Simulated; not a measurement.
C$_{2}$H$_{3}$ClSi, SMILES `[SiH3]C#CCl`, 7 atoms. Charge 0, multiplicity 1. All runs use 4 threads of a server CPU on a shared host. Correlated methods freeze the cores. Open-shell runs search over several starts.

**Question.** Give the basis size and wall time and peak host memory of each of these runs. RKS PBE0-D4/def2-TZVP relaxation (5 steps); UKS PBE-D4/def2-TZVPP energy of the cation; RKS PBE0-D4/def2-TZVP frequencies; direct RPA on PBE orbitals/def2-TZVPP energy; UKS r2SCAN-D4/def2-TZVPP energy of the cation; UKS B3LYP-D4/def2-TZVPP energy of the cation; UHF-MP2/def2-QZVPP energy of the cation; RKS ωB97M-V/def2-QZVPP energy; UHF-MP2/def2-TZVPP energy of the cation; UKS PBE0-D4/def2-TZVPP energy of the cation; RHF-CCSD(T)/def2-SVP energy; RKS r2SCAN0-D4/def2-TZVPP energy. (Best estimate.)

**Answer.** The calculation gave: Other jobs shared the machine, so times are rough.

```csv
level,job,functions,wall time,peak host memory (GiB)
RHF-CCSD(T)/def2-SVP,energy,79,4.9 s,0.2
direct RPA on PBE orbitals/def2-TZVPP,energy,188,9.5 s,0.31
RKS r2SCAN0-D4/def2-TZVPP,energy,188,9.6 s,0.38
RKS ωB97M-V/def2-QZVPP,energy,344,34 s,1.1
RKS PBE0-D4/def2-TZVP,relaxation (5 steps),154,39 s,0.31
RKS PBE0-D4/def2-TZVP,frequencies,154,77 s,0.31
UHF-MP2/def2-TZVPP,energy of the cation,188,120 s,0.55
UKS PBE-D4/def2-TZVPP,energy of the cation,188,2.3 min,0.46
UKS PBE0-D4/def2-TZVPP,energy of the cation,188,2.6 min,0.72
UKS B3LYP-D4/def2-TZVPP,energy of the cation,188,3.6 min,0.74
UKS r2SCAN-D4/def2-TZVPP,energy of the cation,188,5.4 min,0.54
UHF-MP2/def2-QZVPP,energy of the cation,344,12 min,1.6
```

B3LYP here is the variant with VWN-RPA as its local correlation; programs differ in this.
